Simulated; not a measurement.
Several starts with the same atoms were relaxed. CH7FSi2. Multiplicity 1 throughout.

Calculation: PBE0/def2-TZVP, restricted as run.

```json
[
 {"": "A", "start": "F[SiH2]C[SiH3]", "first stationary point": "minimum", "final structure": "same bonds", "point group": "Cs", "ΔE (kcal/mol)": "0.0"},
 {"": "B", "start": "C[SiH2][SiH2]F", "first stationary point": "minimum", "final structure": "same bonds", "point group": "C1", "ΔE (kcal/mol)": "2.7"},
 {"": "C", "start": "FC([SiH3])[SiH3]", "first stationary point": "minimum", "final structure": "same bonds", "point group": "Cs", "ΔE (kcal/mol)": "62.0"},
 {"": "D", "start": "C[Si@@H](F)[SiH3]", "first stationary point": "minimum", "final structure": "same bonds", "point group": "C1", "ΔE (kcal/mol)": "0.1"},
 {"": "E", "start": "FC[SiH2][SiH3]", "first stationary point": "minimum", "final structure": "same bonds", "point group": "C1", "ΔE (kcal/mol)": "56.2"}
]
```

ΔE is the electronic energy of the final structure above the lowest one found. Bonds are judged by distance (1.2 times the sum of covalent radii, 1.32 for bridging hydrogen, 1.5 where pieces are held stiffly; atoms across a flat four-ring of two O, N, S or halogen bridges, and doubly bridged s-block atoms, are not joined). A few starts can't show that the lowest structure is among them. Each isomer stands in the conformation that its start led to.
